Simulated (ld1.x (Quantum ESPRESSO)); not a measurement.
## copper (Cu): excitation energies, all-electron against ultrasoft

* Element: Cu
* Generator: ld1.x (Quantum ESPRESSO) 7.5
* Type: ultrasoft
* Functional: PBE
* Relativity: scalar-relativistic
* Frozen core: [Ne]
* Valence charge: 19
* Reference configuration: 3s2 3p6 3d10 4s1 4p0
* Partial waves: 3s (bound): rcut 0.95, rcutus 1.10 bohr; 4s (bound): rcut 0.95, rcutus 1.10 bohr; 3p (bound): rcut 1.10, rcutus 1.25 bohr; 4p (bound, empty): rcut 1.10, rcutus 1.25 bohr; 3d (bound): rcut 1.00, rcutus 1.35 bohr; 3d channel at 0.25 Ry: rcut 1.00, rcutus 1.35 bohr
* Local potential: all-electron potential smoothed inside 1.25 bohr (lloc = -2)
* Core correction: Bessel-smoothed model core inside 1.15 bohr
* Augmentation charge: PSQ, inside the norm-conserving radii

Energies are relative to the spin-unpolarised reference configuration 3s2 3p6 3d10 4s1 4p0; without spin polarisation the order of configurations can differ from experiment. Not all tests gave a result: 4 of 7 tests not solved or not reliable. Left out of the table: 3s2 3p6 3d10 4s0 4p0 (pseudo-atom not self-consistent, printed error -49.1 eV); 3s2 3p6 3d8 4s0 4p0 (solver errors, printed error -4547 eV); 3s2 3p6 3d7 4s0 4p0 (solver errors, printed error -3196 eV); 3s2 3p5 3d10 4s1 4p0 (solver errors, printed error -4866 eV).

| valence configuration | charge | ΔE all-electron (eV) | error AE − PS (meV) |
| --- | --- | --- | --- |
| 3s2 3p6 3d9 4s0 4p0 | +2 | 29.480 | -0.4 |
| 3s2 3p6 3d10 4s0.5 4p0 | +0.5 | 3.162 | -0.1 |
| 3s2 3p6 3d10 4s0 4p1 | 0 | 4.137 | 0.0 |

Levels in the configuration 3s2 3p6 3d10 4s0.5 4p0:

```json
{"level": "3s", "all-electron (eV)": "-118.785", "pseudo (eV)": "-118.780"}
{"level": "3p", "all-electron (eV)": "-76.240", "pseudo (eV)": "-76.237"}
{"level": "3d", "all-electron (eV)": "-9.131", "pseudo (eV)": "-9.131"}
{"level": "4s", "all-electron (eV)": "-8.098", "pseudo (eV)": "-8.097"}
```

Run time: the run behind this took 8.9 s of wall time on one thread (processor not recorded).
